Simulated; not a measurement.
# Energy profile

The step: C₂H₄FI (CC(F)I) → C₂H₃F (C=CF) + HI; bonds formed: I1–H8; bonds broken: I1–C2, C5–H8 (atoms numbered as in the saddle structure below).

```xyz
8
angstrom
I -2.6420 0.4488 -0.0455
C 0.2639 -0.7561 -0.3043
H -0.0446 -0.9580 -1.3245
F 0.2552 -1.7927 0.4604
C 0.6070 0.4986 0.2081
H 0.9972 1.1936 -0.5317
H 1.0966 0.4960 1.1775
H -0.5333 0.8697 0.3600
```

Electronic energies by CCSD(T) at an estimated basis limit (MP2 extrapolated from triple and quadruple zeta, plus CCSD(T) − MP2 in triple zeta), on PBE0-D4/def2-TZVP structures; C2H4FI, singlet; no counterpoise correction. Program: an electronic-structure code. Basis: def2-TZVPP and def2-QZVPP. Cores are frozen in the correlated methods. Filled d shells of the heavier atoms are correlated. Core potentials replace the inner electrons of the atoms past krypton. The def2 sets are not built for correlating such inner shells, so the correlated values are less sure here. Extrapolation: Hartree–Fock as exp(−7.88 √X), correlation as X^−2.97.

Task: Give the profile in eV, counted from the start structure. (Judge from chemistry; the value comes from the calculation.)

Result: The calculation gives:
```tsv
point	eV
start structure	0.000
saddle	2.403
end structure	0.977
separated: HI (I1, H8; singlet) + C2H3F (linked as [CH2][CH][F]; C2, H3, F4, C5, H6, H7; singlet)	1.055
```

The T1 diagnostic stays at or below 0.029. The T1 diagnostic is large here, which may signal multireference character or strong orbital relaxation, so CCSD(T) is less sure.

For scale, one of the runs: CCSD(T)/def2-TZVPP, 199 basis functions (an equivalent command: `dft run in.yaml --threads 4`). Hardware: 4 CPU threads, shared host. Wall time 99 s; peak host memory 2.9 GiB.
